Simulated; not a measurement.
A set of 12 reactions (carbene extrusion), with CCSD(T)/CBS values in kJ/mol:

```tsv
reaction	ΔE
`[CH3][GeH]([Cl])[I]` → `[CH2]` (triplet) + `[Cl][GeH2][I]`	485.2
`CBC=O` → `BC=O` + `[CH2]` (triplet)	489.3
`CCC(N)CN` → `[CH2]` (triplet) + `CC(N)CN`	432.5
`Cc1ncc[nH]1` → `[CH2]` (triplet) + `c1c[nH]cn1`	455.4
`C=C=C(C)C` → `C=C=CC` + `[CH2]` (triplet)	447.0
`C/C=N\[SiH2]Cl` → `C=N[SiH2]Cl` + `[CH2]` (triplet)	454.6
`CCCO[SiH3]` → `CCO[SiH3]` + `[CH2]` (triplet)	435.5
`B[CH2][GeH2][F]` → `[BH2][GeH2][F]` + `[CH2]` (triplet)	505.1
`C[CH]1[AlH][SiH2]1` → `[CH2]1[AlH][SiH2]1` + `[CH2]` (triplet)	423.7
`C[S][Sn][SH]` → `[CH2]` (triplet) + `[SH][Sn][SH]`	424.2
`F[CH2][GeH]1[CH2][O]1` → `[F][GeH]1[CH2][O]1` + `[CH2]` (triplet)	304.7
`C=CCOC(C)=O` → `C=CCOC=O` + `[CH2]` (triplet)	465.3
```

Gas-phase electronic energies from the program, PBE0-D4/def2-TZVP geometries. CBS: MP2 limit from def2 TZ/QZ plus the TZ coupled-cluster correction, frozen cores. This one scheme is used for every species. DFT in def2-TZVPP. B3LYP here is the variant with VWN-RPA as its local correlation; programs differ in this. Triplets are unrestricted, without spin–orbit coupling. def2 core potentials past Kr. For Ge, I, Sn outer-core shells are correlated without core-valence functions, which leaves a few kJ/mol of doubt a bond. Scalar relativity is left out up to krypton. One conformer a species, not always the lowest.

Question: Give the mean, mean absolute and largest difference (level minus CCSD(T)/CBS, kJ/mol) for: B3LYP-D4, B2PLYP, PBE, r2SCAN, PBE0, B3LYP, SCS-MP2/def2-TZVPP, CCSD(T)/def2-TZVPP, HF/def2-QZVPP, MP2/def2-QZVPP, SCS-MP2/def2-QZVPP, HF/CBS(def2), MP2/CBS(def2), CCSD/CBS(def2). (An estimate is asked.)

Answer: the program gave:
| level | mean | mean absolute | largest |
| --- | --- | --- | --- |
| B3LYP-D4 | -7.2 | 7.2 | -11.3 |
| B2PLYP | -10.4 | 10.4 | -12.7 |
| PBE | 0.0 | 3.2 | 9.6 |
| r2SCAN | -24.0 | 24.0 | -27.0 |
| PBE0 | -7.5 | 7.5 | -13.2 |
| B3LYP | -17.8 | 17.8 | -23.3 |
| SCS-MP2/def2-TZVPP | 1.2 | 1.9 | 4.5 |
| CCSD(T)/def2-TZVPP | -11.8 | 11.8 | -14.0 |
| HF/def2-QZVPP | -149.1 | 149.1 | -156.7 |
| MP2/def2-QZVPP | 8.6 | 8.8 | 15.4 |
| SCS-MP2/def2-QZVPP | 9.3 | 9.3 | 12.6 |
| HF/CBS(def2) | -149.2 | 149.2 | -156.7 |
| MP2/CBS(def2) | 13.8 | 13.8 | 20.0 |
| CCSD/CBS(def2) | -11.5 | 11.5 | -13.7 |

The largest T1 diagnostic in the set is 0.021, for `BC=O` (customary mark 0.02).

CCSD(T)/CBS is a level of theory with its own doubt, and the functionals carry their triple-zeta basis error, so these figures describe this set and don't rank the functionals.

Wall times of runs on species here (3 to 18 atoms): PBE0-D4/def2-TZVPP single point (25 runs), 0.5 to 7 s each on 2 to 4 threads, plus one NVIDIA H100 GPU for 2 of the runs; CCSD(T)/def2-QZVPP single point (5 runs), 5.5 to 21 s each on 2 threads, plus one NVIDIA H100 GPU for 4 of the runs; PBE0-D4/def2-TZVP relaxation (25 runs), 2.4 s to 2.2 min each on 2 to 4 threads, plus one NVIDIA H100 GPU for 3 of the runs; PBE0-D4/def2-TZVP vibrational analysis (18 runs), 1.9 s to 5.1 min each on 2 to 4 threads. They ran on various AMD EPYC, Arm Neoverse and Intel Xeon processors (where recorded). Some hosts and some GPUs were shared with other jobs. The program was a development build.
